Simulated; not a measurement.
Reactions of `CCOBF`.

Computed with an electronic-structure code on PBE0-D4/def2-TZVP structures; ΔE is electronic, products minus reactants. CBS: MP2 limit from def2 TZ/QZ plus the TZ coupled-cluster correction, frozen cores. This one scheme is used for every species. DFT in def2-TZVPP. def2 core potentials past Kr. For As, Ge, Mo, Sn outer-core shells are correlated without core-valence functions, which leaves a few kJ/mol of doubt a bond. Scalar relativity is left out up to krypton. One conformer a species, not always the lowest.

```
                                                                            reaction  CCSD(T)/CBS(def2) (kJ/mol)
                                             `CCOBF` + arsine → `FB[AsH2]` + ethanol                           ?
                                                 `CCOBF` + `OCS` → `FBOCS` + ethanol                           ?
                                                 `CCOBF` + `FCS` → `FBSCF` + ethanol                           ?
                  `CCOBF` + `C[NH][SnH]([F])[Cl]` → `CC[N](C)[SnH]([F])[Cl]` + `OBF`                         -28
                                `CCOBF` + `C[NH][GeH3]` → `C[N]([GeH3])BF` + ethanol                           8
                                             `CCOBF` + `[SiH]S` → `CS[SiH]` + `COBF`                          19
                                               `CCOBF` + `B1CN1` → `CCN1BC1` + `OBF`                         -37
`CCOBF` + `[OH][Mo]([F])(=[S])([Cl])[Cl]` → `C[O][Mo]([F])(=[S])([Cl])[Cl]` + `COBF`                          34
                                                 `CCOBF` + `C=N` → `C=NBF` + ethanol                          69
```

Problem. Fill in the missing values. (Best estimate.)

Solution. The calculation gave: `CCOBF` + arsine → `FB[AsH2]` + ethanol: +142.9 kJ/mol; `CCOBF` + `OCS` → `FBOCS` + ethanol: -0.3 kJ/mol; `CCOBF` + `FCS` → `FBSCF` + ethanol: +77.1 kJ/mol.

Largest T1 diagnostic: 0.024, for `C[O][Mo]([F])(=[S])([Cl])[Cl]`.

Wall times of runs on species here (4 to 16 atoms): PBE0-D4/def2-TZVPP single point (22 runs), 0.35 to 8 s each on 2 to 8 threads, plus one NVIDIA H100 GPU for 2 of the runs; PBE0-D4/def2-TZVP vibrational analysis (21 runs), 4.7 s to 5.4 min each on 2 to 8 threads, plus one NVIDIA H100 GPU for 2 of the runs. They ran on various AMD EPYC, Arm Neoverse and Intel Xeon processors (where recorded). Some hosts and some GPUs were shared, so the times are rough. The program was a development build.
